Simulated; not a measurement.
Reaction (cleavage of the B–Si bond): `C#C[SiH2]B(C)F` + `BNC` → `BN(C)B(C)F` + `C#C[SiH3]`

Program: an electronic-structure code. Geometries: PBE0-D4/def2-TZVP. ΔE: electronic, gas phase. CCSD(T)/CBS adds triple-zeta CCSD(T) − MP2 to the extrapolated MP2 energy (def2 sets, frozen cores). DFT in def2-TZVPP. One conformer a species, not always the lowest.

| level | ΔE (kJ/mol) |
| --- | --- |
| r2SCAN-D4 | -110.4 |
| PBE | -94.6 |
| PBE0 | -103.5 |
| SCS-MP2/def2-TZVPP | -122.7 |
| CCSD/def2-TZVPP | -118.8 |
| SCS-MP2/def2-QZVPP | -122.0 |
| HF/CBS(def2) | -127.1 |
| MP2/CBS(def2) | -122.1 |

(1) What does CCSD(T)/CBS give? (Estimate.)

Largest T1 diagnostic among the species: 0.013.

## Answers

(1) The calculation gave: -116.3 kJ/mol. The listed levels differ from it by 5.9, 21.7, 12.8, -6.4, -2.5, -5.7, -10.8, -5.8 kJ/mol.

From PBE to PBE0 (25 % exact exchange), in def2-TZVPP and without D4, ΔE moves by −9.0 kJ/mol.

CCSD(T)/CBS has its own doubt, a few kJ/mol and more with outer-core shells, so smaller differences from it don't rank the levels.

Wall-clock times of runs on species here (7 to 14 atoms): PBE0-D4/def2-TZVPP single point (4 runs), 0.85 to 3.7 s each; CCSD(T)/def2-TZVPP single point (4 runs), 6.5 s to 19 min each. They ran on 2 to 4 threads of Arm Neoverse V1 or Arm Neoverse V2 (where recorded). Some hosts were shared with other jobs. The program was a development build.
